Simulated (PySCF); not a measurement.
Intended: H4AlFO2Si, singlet, geometry from GFN2-xTB (such geometries of metal compounds can be far from the true shape), PBE0/6-31G, IEF-PCM(water) in PySCF.

Input for PySCF:
```python
from pyscf import gto, scf, dft, solvent

mol = gto.Mole()
mol.atom = '''
    Si   -1.46832530    0.06423128   -0.10227882
    F    -1.78127874   -1.36541665   -0.80278447
    Al    0.90317114    0.27696542    0.21009793
    O     1.29103346    1.68214361    0.98475066
    O     1.87860507   -0.93123026   -0.34410636
    H    -2.14433213    0.97943004   -1.03448384
    H    -2.32988076   -0.02073112    1.08684555
    H     1.56683525    2.47307747    1.42578108
    H     2.39710761   -1.65012188   -0.67760630
'''
mol.basis = '6-31g'
mol.verbose = 4
mol.build()

mf = dft.RKS(mol)
mf.xc = 'pbe0'
mf = mf.PCM()
mf.with_solvent.method = 'IEF-PCM'
mf.with_solvent.eps = 'water'
mf.kernel()
```

It wrote (shortened):

```
DIIS = <class 'pyscf.scf.diis.CDIIS'>
diis_start_cycle = 1
diis_space = 8
diis_damp = 0
SCF conv_tol = 1e-09
SCF conv_tol_grad = None
SCF max_cycles = 50
direct_scf = True
direct_scf_tol = 1e-13
XC library pyscf.dft.libxc version 7.1.2
    S. Lehtola, C. Steigemann, M. J. T. Oliveira, and M. A. L. Marques,  SoftwareX 7, 1–5 (2018)
XC functionals = pbe0
    C. Adamo and V. Barone,  J. Chem. Phys. 110, 6158 (1999)
    M. Ernzerhof and G. E. Scuseria,  J. Chem. Phys. 110, 5029 (1999)
radial grids:
    Treutler-Ahlrichs [JCP 102, 346 (1995); DOI:10.1063/1.469408] (M4) radial grids

becke partition: Becke, JCP 88, 2547 (1988); DOI:10.1063/1.454033
pruning grids: <function nwchem_prune>
grids dens level: 3
symmetrized grids: False
atomic radii adjust function: <function treutler_atomic_radii_adjust>
small_rho_cutoff = 0
******** <class 'pyscf.solvent.pcm.PCM'> (In testing) ********

WARN: PCM is an experimental feature. It is still in testing.
Features and APIs may be changed in the future.

lebedev_order = 29 (302 grids per sphere)
eps = water
frozen = False
Set gradient conv threshold to 3.16228e-05
Initial guess from minao.
tot grids = 120024
Traceback (most recent call last):
  File "input.py", line 24, in <module>
  File "<string>", line 2, in kernel
  File "site-packages/pyscf/scf/hf.py", line 2099, in scf
  File "site-packages/pyscf/scf/hf.py", line 132, in kernel
  File "site-packages/pyscf/solvent/_attach_solvent.py", line 88, in get_veff
  File "site-packages/pyscf/solvent/ddcosmo.py", line 764, in kernel
  File "site-packages/pyscf/solvent/pcm.py", line 470, in _get_vind
  File "site-packages/pyscf/solvent/pcm.py", line 433, in build
TypeError: unsupported operand type(s) for -: 'str' and 'float'
```

Question: Find the mistake and give the fix.

Answer: Eps was given the solvent's name. The program stops before any SCF cycle: `TypeError: unsupported operand type(s) for -: 'str' and 'float'`. Mend: 78.3553.
```diff
 mf.with_solvent.method = 'IEF-PCM'
-mf.with_solvent.eps = 'water'
+mf.with_solvent.eps = 78.3553
 mf.kernel()
```
The mended run converges to -784.12283 Eh.
